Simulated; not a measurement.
Results of a calculation; reference values are marked as such.
Species: Cs4+. Configuration: [Kr] 4d10 5s2 5p3 (the NIST ground configuration). Level of theory: scalar-relativistic Kohn-Sham, r2SCAN, spin-polarised, spherical densities, finite nucleus; open shells are filled with parallel spins first (spin-orbit coupling, left out, can overturn this in heavy ions); meta-GGA in the generalised Kohn-Sham scheme; Fermi nuclear charge, rms radius 4.8041 fm (a radial shooting solver on a logarithmic mesh with Libxc functionals).

Unscreened Slater integrals over Kohn-Sham orbitals (eV). They are taken over the spin-up orbitals. Empty in this configuration: 5d.

| integral | value |
|---|---|
| F0(5p,5p) | 13.235 |
| F2(5p,5p) | 7.2586 |
| F0(5p,5s) | 13.936 |
| G1(5p,5s) | 9.4898 |
| F0(5p,4d) | 16.317 |
| F2(5p,4d) | 4.8914 |
| G1(5p,4d) | 1.4969 |
| G3(5p,4d) | 1.4360 |
| F0(5p,4p) | 16.565 |
| F2(5p,4p) | 4.3680 |
| G0(5p,4p) | 0.87811 |
| G2(5p,4p) | 1.1395 |
| F0(5p,5d) | 11.587 |
| F2(5p,5d) | 5.9608 |
| G1(5p,5d) | 7.0608 |
| G3(5p,5d) | 4.4677 |
| F0(5s,5s) | 14.815 |
| F0(5s,4d) | 17.960 |
| G2(5s,4d) | 2.1589 |
| F0(5s,4p) | 18.275 |
| G1(5s,4p) | 1.3779 |
| F0(5s,5d) | 11.993 |
| G2(5s,5d) | 4.7243 |
| F0(4d,4d) | 29.421 |
| F2(4d,4d) | 14.970 |
| F4(4d,4d) | 9.9809 |
| F0(4d,4p) | 31.090 |
| F2(4d,4p) | 15.920 |
| G1(4d,4p) | 20.261 |
| G3(4d,4p) | 12.621 |
| F0(4d,5d) | 13.423 |
| F2(4d,5d) | 3.1814 |
| F4(4d,5d) | 1.4439 |
| G0(4d,5d) | 0.80201 |
| G2(4d,5d) | 0.96945 |
| G4(4d,5d) | 0.79785 |
| F0(4p,4p) | 33.096 |
| F2(4p,4p) | 17.417 |
| F0(4p,5d) | 13.594 |
| F2(4p,5d) | 2.8557 |
| G1(4p,5d) | 1.0505 |
| G3(4p,5d) | 0.84314 |
| F0(5d,5d) | 10.521 |
| F2(5d,5d) | 5.6753 |
| F4(5d,5d) | 3.8641 |

Derived for the open shells (J is the average intra-shell exchange parameter used in DFT+U). 5p: J = F2/5 = 1.452 eV.

Timing: the run behind this took 0.29 s on one thread (processor not recorded).
